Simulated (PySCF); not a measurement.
W(NEt)Me4, C6H17NW (singlet state).
SMILES: `CC[N]=[W]([CH3])([CH3])([CH3])[CH3]`

The closed-shell ground state was solved at several levels (PySCF, density fitting, gas phase). Geometry: PBE0-D3(BJ)/def2-SVP; no solvent, vibrations or thermal averaging. Atoms past krypton carry effective core potentials; spin–orbit coupling is left out.

```tsv
level	basis functions	total energy (Eh)	HOMO (eV)	LUMO (eV)	gap (eV)	dipole (D)
KT2/pcSseg-1 (def2-TZVP on W)	244	-366.0610	-5.57	-3.20	2.37	2.08
CAM-B3LYP/def2-SVPD	311	-360.2466	-7.96	-1.07	6.89	1.89
```

(1) What might PBE0/pcSseg-1 (def2-TZVP on W) (244 basis functions) give for the same quantities?

(2) Over all these levels, which gives the widest orbital gap and which the narrowest?

(3) How far do the dipole and the HOMO energy spread over the levels?

Answers

(1) Total energy -360.2937 Eh, HOMO -6.67 eV, LUMO -2.14 eV, gap 4.53 eV, dipole 1.99 D.

(2) CAM-B3LYP/def2-SVPD (range-separated hybrid) has the widest, 6.89 eV, and KT2/pcSseg-1 (def2-TZVP on W) (GGA) the narrowest, 2.37 eV. Functional and basis both differ between the two, so the spread mixes both effects.

(3) The dipole runs from 1.89 to 2.08 D (mean 1.99 D) and the HOMO from -7.96 to -5.57 eV.

Wall time of the runs with 25 atoms in the input: PBE0/pcSseg-1 W:def2-TZVP NMR shielding, 89 s; KT2/pcSseg-1 W:def2-TZVP NMR shielding, 94 s; TDDFT CAM-B3LYP/def2-SVPD, 3.5 min. They ran on one thread of Arm Neoverse V1. This isn't a like-for-like benchmark. The hosts were shared, so the times are rough.
